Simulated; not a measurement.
Consider the substitution at a C–S bond: `[SiH3]OCCS` + HCl → `[SiH3]OCCCl` + H₂S.

Gas-phase electronic energies from the program, PBE0-D4/def2-TZVP geometries. CBS: MP2 limit from def2 TZ/QZ plus the TZ coupled-cluster correction, frozen cores. This one scheme is used for every species. DFT in def2-TZVPP. B3LYP here is the variant with VWN-RPA as its local correlation; programs differ in this. Each species was taken in one conformer, which may not be the lowest.

(1) Is it downhill or uphill in electronic energy at CCSD(T)/CBS, and by how much? (Best estimate.)

(2) What do these levels give: PBE-D4, PBE0-D4, ωB97X-V, ωB97M-V, B3LYP, HF/def2-QZVPP? (An estimate is asked.)

Largest T1 diagnostic among the species: 0.011.

Answers

(1) Computed: Uphill: ΔE = +11.6 kJ/mol.

(2) The calculation gave: PBE-D4 11.7, PBE0-D4 11.8, ωB97X-V 9.5, ωB97M-V 10.3, B3LYP 6.9, HF/def2-QZVPP 3.9 kJ/mol.

In def2-TZVPP, CCSD(T) changes the Hartree–Fock value by +7.8 kJ/mol (the triples alone add +0.8 kJ/mol) and MP2 changes it by +9.9 kJ/mol.

Wall-clock times of runs on species here (2 to 13 atoms): B97M-V/def2-TZVPP single point (3 runs), 0.55 to 15 s each; CCSD(T)/def2-TZVPP single point (4 runs), 0.25 s to 5.9 min each. They ran on 2 to 4 threads of Arm Neoverse V2 (where recorded). Some hosts were shared with other jobs. The program was a development build.
